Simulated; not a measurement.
The numbers below are computed, except where a source is named.
The thorium ion Th4+, 86 electrons, occupied as [Xe] 4f14 5d9.75 6s2 6p6 7p0.25 (fractional occupations, a model configuration). Code: a radial shooting solver on a logarithmic mesh with Libxc functionals. Model: scalar-relativistic Kohn-Sham, PBE, spin-unpolarised, spherical densities, finite nucleus; Fermi nuclear charge, rms radius 5.7848 fm.

Unscreened Slater integrals over Kohn-Sham orbitals (cm^-1).

integral    value
F0(7p,7p)   52568
F2(7p,7p)   29168
F0(7p,6p)   64195
F2(7p,6p)   20537
G0(7p,6p)  3748.3
G2(7p,6p)  5449.1
F0(7p,6s)   65770
G1(7p,6s)  6890.3
F0(7p,5d)   68869
F2(7p,5d)   11461
G1(7p,5d)  2548.2
G3(7p,5d)  2653.3
F0(6p,6p)  110060
F2(6p,6p)   60727
F0(6p,6s)  118620
G1(6p,6s)   75441
F0(6p,5d)  132960
F2(6p,5d)   46156
G1(6p,5d)   14246
G3(6p,5d)   13590
F0(6s,6s)  130770
F0(6s,5d)  153130
G2(6s,5d)   27427
F0(5d,5d)  213400
F2(5d,5d)  113350
F4(5d,5d)   77158

Derived for the open shells (J is the average intra-shell exchange parameter used in DFT+U). 5d: Racah B = F2/49 - 5 F4/441 = 1439 cm^-1, C = 35 F4/441 = 6124 cm^-1, C/B = 4.26, F4/F2 = 0.681, J = (F2 + F4)/14 = 13610 cm^-1. 7p: J = F2/5 = 5834 cm^-1.

Cost: the calculation behind this took 0.17 s of wall time on one thread (processor not recorded).
